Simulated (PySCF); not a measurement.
This PySCF input asks for the NMR shieldings of SMILES CCS[CH2][GaH2-][N+]#CC, C₅H₁₂GaNS; the geometry comes from GFN2-xTB.

```python
import basis_set_exchange as bse
import numpy as np
from pyscf import gto, dft
from pyscf.prop import nmr

atoms = """
C    -4.389822   -0.259006    0.773260
C    -3.272257    0.091179   -0.039263
N    -2.383526    0.399525   -0.700742
Ga   -0.533779    0.097352   -1.509489
C     0.393283   -0.920734   -0.058423
S     1.865726   -0.951173   -1.193258
C     2.684405    0.598399   -0.680527
C     3.535688    0.409078    0.560402
H    -4.816017    0.640057    1.218976
H    -4.068677   -0.938645    1.563220
H    -5.144005   -0.751335    0.159150
H    -1.016731   -0.755719   -2.676653
H    -0.160674    1.551465   -1.767942
H     0.111303   -1.972343    0.057882
H     0.737274   -0.560959    0.912658
H     3.300214    0.892932   -1.530486
H     1.904441    1.349588   -0.519209
H     4.021338    1.347464    0.822284
H     4.298562   -0.344875    0.381464
H     2.928108    0.088429    1.404268
"""
names = dict.fromkeys(["C", "N", "Ga", "S", "H"], "pcSseg-1")
basis = {el: gto.basis.parse(bse.get_basis(n, elements=[el], fmt="nwchem")) for el, n in names.items()}
mol = gto.M(atom=atoms, basis=basis, charge=0, verbose=0)
mf = dft.RKS(mol, xc="PBE0")
mf.grids.level = 2
mf.grids.alignment = dft.numint.BLKSIZE   # the property module wants whole blocks of grid points
mf.conv_tol = 1e-9
mf.kernel()

calc = nmr.RKS(mf)   # GIAO
C = mf.mo_coeff
Co = C[:, mf.mo_occ > 0]
resp = mf.gen_response(singlet=True, hermi=2)
def vind(x):   # induced exchange potential for any number of trial vectors
    d = np.einsum("pi,xij,qj->xpq", C, 2 * x.reshape(-1, C.shape[1], Co.shape[1]), Co, optimize=True)
    return np.einsum("xpq,pi,qj->xij", resp(d - d.transpose(0, 2, 1)), C, Co, optimize=True).ravel()
mo1, _ = nmr.rhf.solve_mo1(calc, with_cphf=vind)
sigma = calc.kernel(mo1)
for i, s in enumerate(sigma):   # ppm
    w = np.linalg.eigvalsh((s + s.T) / 2)
    print("%2d %-2s iso %8.1f  s11 %8.1f  s22 %8.1f  s33 %8.1f" % (i, mol.atom_pure_symbol(i), w.mean(), *w))
```

Q: What are the results?

A: 
```
 0 C  iso    185.8  s11    177.5  s22    178.4  s33    201.7
 1 C  iso     57.1  s11    -46.9  s22    -40.4  s33    258.5
 2 N  iso     12.0  s11   -148.0  s22   -143.9  s33    327.9
 3 Ga iso   1609.3  s11   1439.1  s22   1568.6  s33   1820.2
 4 C  iso    176.4  s11    140.6  s22    189.1  s33    199.6
 5 S  iso    570.1  s11    432.9  s22    475.8  s33    801.6
 6 C  iso    148.6  s11    130.1  s22    144.0  s33    171.7
 7 C  iso    169.6  s11    147.7  s22    173.2  s33    187.7
 8 H  iso     29.5  s11     24.5  s22     27.1  s33     36.8
 9 H  iso     29.5  s11     24.3  s22     28.2  s33     35.9
10 H  iso     29.4  s11     24.4  s22     27.2  s33     36.7
11 H  iso     28.2  s11     20.7  s22     24.2  s33     39.7
12 H  iso     28.6  s11     21.0  s22     25.7  s33     39.2
13 H  iso     30.5  s11     25.0  s22     27.7  s33     38.8
14 H  iso     30.5  s11     24.2  s22     30.4  s33     36.8
15 H  iso     29.3  s11     22.8  s22     28.2  s33     36.7
16 H  iso     29.5  s11     23.0  s22     31.7  s33     33.8
17 H  iso     30.5  s11     25.2  s22     27.5  s33     38.8
18 H  iso     30.6  s11     26.1  s22     28.5  s33     37.2
19 H  iso     30.4  s11     25.3  s22     30.9  s33     34.9
```

These numbers come from an equivalent density-fitted implementation of the same equations, which agrees with the script to about 0.01 ppm for H and up to a few tenths of a ppm for heavy atoms, so last digits may differ.

Relativistic effects, spin–orbit coupling among them, are left out; they matter for Ga and for the light atoms bonded to it.

Size and cost of the density-fitted run: 227 basis functions, 97 s wall time on 1 thread of an Arm Neoverse N1, shared host; peak memory 0.96 GiB.
